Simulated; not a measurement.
Someone proposes this structure and relaxes it. F2H3Si2, drawn as F[Si](F)[SiH3].

```xyz
7

Si    -0.9334     0.0604    -0.0295
F      1.8743    -1.5038     0.0417
F      2.0443     1.2352     0.2665
Si     1.2473    -0.0362    -0.5025
H     -1.4807     1.3406    -0.5024
H     -1.1227    -0.0472     1.4247
H     -1.6290    -1.0491    -0.6985
```
Charge 0, spin multiplicity 2.

Describe the outcome of relaxing it with PBE0/def2-TZVP, unrestricted.

After 9 energy evaluations the energy has fallen by 7.78 kcal/mol and the intended bonds are there. The end point (Cs): minimum.

Final geometry:
```xyz
7

Si    -0.9849     0.0607     0.0049
F      1.9393    -1.4040     0.0317
F      2.0966     1.1312     0.2398
Si     1.3239    -0.0386    -0.5317
H     -1.4998     1.3556    -0.5077
H     -1.2252    -0.0445     1.4689
H     -1.6498    -1.0606    -0.7059
```

Another start of this set ends 2.74 kcal/mol lower at this level (F[SiH](F)[SiH2]; C1). At the end point <S²> = 0.75. Bonds are judged by distance (1.2 times the sum of covalent radii, 1.32 for bridging hydrogen, 1.5 where pieces are held stiffly; atoms across a flat four-ring of two O, N, S or halogen bridges, and doubly bridged s-block atoms, are not joined).
